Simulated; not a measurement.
Exchange energies: the exact (Fock) value of the Kohn-Sham orbitals and density-functional approximations, in hartree. Species: Po4+ [Hg]; Pb3+ [Xe] 4f14 5d10 6s1; No [Rn] 5f14 7s2; In3+ [Kr] 4d10; Sr [Kr] 5s2. Calculated with a radial shooting solver on a logarithmic mesh with Libxc functionals: non-relativistic Kohn-Sham, LDA (Slater exchange, Perdew-Wang correlation), spin-polarised, spherical densities, point nucleus. Every spin shell is full or empty, so the densities are truly spherical. Functionals are evaluated on that one density, not self-consistently.

functional,Po4+,Pb3+,No,In3+,Sr
exact,-371.948,-358.327,-511.608,-153.067,-101.806
LDA,-358.04,-344.82,-494.47,-145.53,-96.300
PBEsol,-365.34,-351.92,-503.54,-149.53,-99.291
revPBE,-370.94,-357.37,-510.51,-152.60,-101.57
WC,-369.62,-356.08,-508.99,-151.69,-100.86
AM05,-358.75,-345.52,-495.26,-146.07,-96.723
SOGGA,-365.31,-351.89,-503.51,-149.51,-99.275
B86b,-371.88,-358.28,-511.74,-153.02,-101.88
EV93,-369.97,-356.45,-508.93,-152.62,-101.74
TPSS,-370.26,-356.74,-509.35,-152.61,-101.67
revTPSS,-368.56,-355.08,-507.30,-151.64,-100.96
SCAN,-372.08,-358.49,-511.74,-153.31,-102.05
r2SCAN,-371.20,-357.65,-510.56,-152.90,-101.76
MS2,-369.41,-355.90,-508.35,-152.15,-101.34
TASK,-365.30,-351.90,-503.28,-149.66,-99.325

Time and hardware: 5 timed runs behind this needed 0.2 to 0.38 s of wall time each (median 0.31 s), on one thread (processor not recorded).
